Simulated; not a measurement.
Gas-phase electronic energies from the program, PBE0-D4/def2-TZVP geometries. CBS: MP2 limit from def2 TZ/QZ plus the TZ coupled-cluster correction, frozen cores. This one scheme is used for every species. DFT in def2-TZVPP. B3LYP here is the variant with VWN-RPA as its local correlation; programs differ in this. One conformer a species, not always the lowest.

Consider the substitution at a C–B bond: `CCCBO` + CH₃OH → `CCCOC` + `BO`.

```
         level  ΔE (kcal/mol)  difference from CCSD(T)/CBS
        PBE-D4           16.7                         -0.2
     r2SCAN-D4           16.7                         -0.2
      B3LYP-D4           15.3                         -1.6
       ωB97X-V           15.3                         -1.6
        B2PLYP           15.4                         -1.5
         B3LYP           15.1                         -1.8
MP2/def2-TZVPP           16.8                         -0.1
 HF/def2-QZVPP           13.2                         -3.7
MP2/def2-QZVPP           17.3                          0.4
 MP2/CBS(def2)           17.7                          0.8
   CCSD(T)/CBS           16.9                            0
```

Largest T1 diagnostic among the species: 0.014.

In def2-TZVPP, CCSD(T) changes the Hartree–Fock value by +2.8 kcal/mol (the triples alone add +0.1 kcal/mol) and MP2 changes it by +3.6 kcal/mol.

CCSD(T)/CBS has its own doubt, a few kJ/mol and more with outer-core shells, so smaller differences from it don't rank the levels.

Wall times of runs on species here (5 to 15 atoms): PBE-D4/def2-TZVPP single point (4 runs), 0.75 to 3.2 s each; r2SCAN-D4/def2-TZVPP single point (4 runs), 1.5 to 5.5 s each; PBE0-D4/def2-TZVP vibrational analysis (3 runs), 13 s to 3.6 min each; CCSD(T)/def2-TZVPP single point (4 runs), 2.5 s to 14 min each. They ran on 2 to 4 threads of Arm Neoverse V1 (where recorded). Some hosts were shared, so the times are rough. The program was a development build.
